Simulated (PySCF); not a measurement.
# Telling isomers of C5H5F3O2 apart by NMR

Calculated, not measured (PySCF 2.14.0 with density-fitted response routines): coordinates at the GFN2-xTB level, σ from GIAO-PBE0/pcSseg-1. One conformer, gas phase, non-relativistic Hamiltonian, fast rotation and ring inversion assumed for equivalent nuclei.

Scale: ¹H and ¹³C against TMS (reference shieldings calculated alike). Splittings of carbon signals by F and P are missing where no couplings were computed. Where no couplings were computed, multiplicities follow the n + 1 count of equivalent neighbours, and m marks all less simple cases (inequivalent or close neighbours, rings, F or P nearby). Shifts are as computed. Against solution values, carbons near 30 ppm lie about +3 ppm off and those near 130 ppm about +5 ppm. Of 1211 compounds with measured shifts, 218 miss one by over three times the rms of a fit or turn the order of signals round; such compounds aren't used in these exercises.

(1) Tabulate the signals of `C=COC(=O)CC(F)(F)F`, `FC(F)OC1=COC[C@H]1F`, `FC(F)(F)OC1=COCC1`, `C=C(C(=O)OC)C(F)(F)F` and their relative energies.

(2) What is the quickest way to tell FC(F)OC1=COC[C@H]1F from FC(F)(F)OC1=COCC1?

(3) What is the quickest way to tell C=COC(=O)CC(F)(F)F from C=C(C(=O)OC)C(F)(F)F?

(4) What is the quickest way to tell C=COC(=O)CC(F)(F)F from FC(F)OC1=COC[C@H]1F?

## Answers

(1) 
```tsv
SMILES	carbon types	δC	δH	E rel. (kcal/mol)
C=COC(=O)CC(F)(F)F	2×C 1×CH 2×CH2	165.9, 149.1, 133.4, 104.9, 46.7	7.84 (m, 1H), 5.33 (m, 1H), 5.06 (m, 1H), 3.11 (m, 2H)	0.0
FC(F)OC1=COC[C@H]1F	1×C 3×CH 1×CH2	146.8, 140.5, 123.0, 96.9, 78.7	6.84 (m, 1H), 6.80 (m, 1H), 6.25 (m, 1H), 4.79 (m, 1H), 4.69 (m, 1H)	26.5
FC(F)(F)OC1=COCC1	2×C 1×CH 2×CH2	138.1, 137.9, 129.7, 69.6, 33.7	6.44 (s, 1H), 4.63 (m, 2H), 3.17 (m, 2H)	17.4
C=C(C(=O)OC)C(F)(F)F	3×C 1×CH2 1×CH3	168.6, 142.2, 140.0, 131.1, 54.1	7.29 (m, 1H), 6.79 (m, 1H), 4.10 (s, 3H)	0.9
```

Energies are electronic energies at PBE0/pcSseg-1 on these geometries, without zero-point or thermal terms, each for the one conformer computed, which needn't be the lowest.

(2) Both give the same number of carbon signals, but DEPT or the intensities differ. The first has an allylic sp3 CH bonded to F at 96.9 ppm, the second an allylic sp3 CH2 at 33.7 ppm. Their most deshielded carbons lie at 146.8 and 138.1 ppm. In the proton spectra the most deshielded non-exchanging signals are 6.84 (m, 1H) and 6.44 (s, 1H).

(3) Both give the same number of carbon signals, but DEPT or the intensities differ. The first has an alkene carbon bearing oxygen (CH) at 149.1 ppm, the second a methyl carbon bonded to O (CH3) at 54.1 ppm. Their most deshielded carbons lie at 165.9 and 168.6 ppm. In the proton spectra the most deshielded non-exchanging signals are 7.84 (m, 1H) and 7.29 (m, 1H).

(4) Both give the same number of carbon signals, but DEPT or the intensities differ. The first has an sp3 CH2 α to a carbonyl at 46.7 ppm, the second an allylic sp3 CH bonded to F at 96.9 ppm. Their most deshielded carbons lie at 165.9 and 146.8 ppm. In the proton spectra the most deshielded non-exchanging signals are 7.84 (m, 1H) and 6.84 (m, 1H).

Cost: 4 timed runs behind this (PBE0/pcSseg-1 NMR shielding; inputs of 15 atoms) needed 24 to 32 s of wall time each, on one thread of Arm Neoverse V1 or Arm Neoverse V2 (where recorded). Some hosts were shared with other jobs.
